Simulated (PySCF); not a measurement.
Cartesian coordinates in Å; atom numbers follow the order of the lines, from 1:
```xyz
10

In    0.199    0.037   -2.542
C     0.100    0.007   -0.195
N    -0.005   -0.018    0.957
C    -0.148   -0.051    2.358
H    -1.216   -0.088    2.613
H     0.301    0.853    2.792
H     0.356   -0.943    2.755
Cl    2.519    0.065   -2.894
Cl   -1.001    2.015   -2.917
Cl   -0.981   -1.954   -2.924
```

Geometry: PBE0-D3(BJ)/def2-SVP; GIAO absolute shieldings from PySCF 2.14.0 with density-fitted response routines, gas phase, scalar relativity only through the core potential, averaged over equivalent atoms.

At wB97X-D/pcSseg-1 (def2-TZVP on In) (188 basis functions, 21 s wall time on 1 thread of an AMD EPYC 9B45, shared host):
```tsv
atoms	σ (ppm)
C2	39.0
C4	157.6
N3	84.2
H5/H6/H7	28.02
Cl8/Cl9/Cl10	976.7
```

**Question.** What do these become at PBE0/pcSseg-1 (def2-TZVP on In)?

**Answer.** 
```json
{"atoms": "C2", "σ at PBE0/pcSseg-1 (def2-TZVP on In)": "39.3", "change": "+0.3"}
{"atoms": "C4", "σ at PBE0/pcSseg-1 (def2-TZVP on In)": "158.2", "change": "+0.6"}
{"atoms": "N3", "σ at PBE0/pcSseg-1 (def2-TZVP on In)": "86.1", "change": "+1.9"}
{"atoms": "H5/H6/H7", "σ at PBE0/pcSseg-1 (def2-TZVP on In)": "27.87", "change": "-0.15"}
{"atoms": "Cl8/Cl9/Cl10", "σ at PBE0/pcSseg-1 (def2-TZVP on In)": "958.6", "change": "-18.1"}
```

The largest change is at Cl8/Cl9/Cl10 (chlorine bonded to In). Cost: 188 basis functions, 20 s wall time on 1 thread of an AMD EPYC 9B45, shared host.

In is described by an effective core potential, so it has no shielding of its own here; spin–orbit effects on the atoms bonded to it, which can be large, are absent, and the values of these neighbours are rough.
